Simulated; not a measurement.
Reactions of CH$_{6}$BNOSi (`N=C([SiH3])BO`).

Program: an electronic-structure code. Geometries: PBE0-D4/def2-TZVP. ΔE: electronic, gas phase. CBS: MP2 limit from def2 TZ/QZ plus the TZ coupled-cluster correction, frozen cores. This one scheme is used for every species. Functionals use def2-TZVPP. B3LYP here is the variant with VWN-RPA as its local correlation; programs differ in this. For Ge, Se outer-core shells are correlated without core-valence functions, which leaves a few kJ/mol of doubt a bond. Scalar relativity is left out up to krypton. Each species was taken in one conformer, which may not be the lowest.

```tsv
reaction	CCSD(T)/CBS(def2) (eV)
`N=C([SiH3])BO` + H–F → `N=C(F)[SiH3]` + `BO`	?
`N=C([SiH3])BO` + `[OH][GeH2][OH]` → `[OH][GeH2][O][SiH3]` + `N=CBO`	?
`N=C([SiH3])BO` + `FBS` → `OBBS` + `N=C(F)[SiH3]`	1.96
`N=C([SiH3])BO` + `NC=[Se]` → `[SiH3]C=[Se]` + `N=C(N)BO`	0.12
`N=C([SiH3])BO` + `C#C[SiH2]S` → `C#C[SiH2]S[SiH3]` + `N=CBO`	-0.92
`N=C([SiH3])BO` + `FB[SiH3]` → `FB[SiH2][SiH3]` + `N=CBO`	-0.32
`N=C([SiH3])BO` + `OC#[C][GeH3]` → `OBC#CO` + `N=[C]([SiH3])[GeH3]`	-0.13
`N=C([SiH3])BO` + `[SiH3]CS` → `OBC[SiH3]` + `N=C([SiH3])S`	-0.54
`N=C([SiH3])BO` + `COB(O)S` → `COB(S)O[SiH3]` + `N=CBO`	?
`N=C([SiH3])BO` + `O[SiH2]F` → `OB[SiH](O)F` + `N=C[SiH3]`	0.45
```

(1) Fill in the missing values. (An estimate is asked.)

Largest T1 diagnostic: 0.017, for `NC=[Se]`.

Results:

(1) The program gave: `N=C([SiH3])BO` + H–F → `N=C(F)[SiH3]` + `BO`: +0.48 eV; `N=C([SiH3])BO` + `[OH][GeH2][OH]` → `[OH][GeH2][O][SiH3]` + `N=CBO`: -1.32 eV; `N=C([SiH3])BO` + `COB(O)S` → `COB(S)O[SiH3]` + `N=CBO`: -1.13 eV.

Wall-clock times of runs on species here (2 to 13 atoms): PBE0-D4/def2-TZVPP single point (27 runs), 0.15 to 5.5 s each on 2 to 4 threads, plus one NVIDIA H100 GPU for one of the runs; PBE0-D4/def2-TZVP vibrational analysis (21 runs), 1.2 s to 3.4 min each on 2 to 4 threads. They ran on various AMD EPYC, Arm Neoverse and Intel Xeon processors (where recorded). Some hosts and some GPUs were shared with other jobs. The program was a development build.
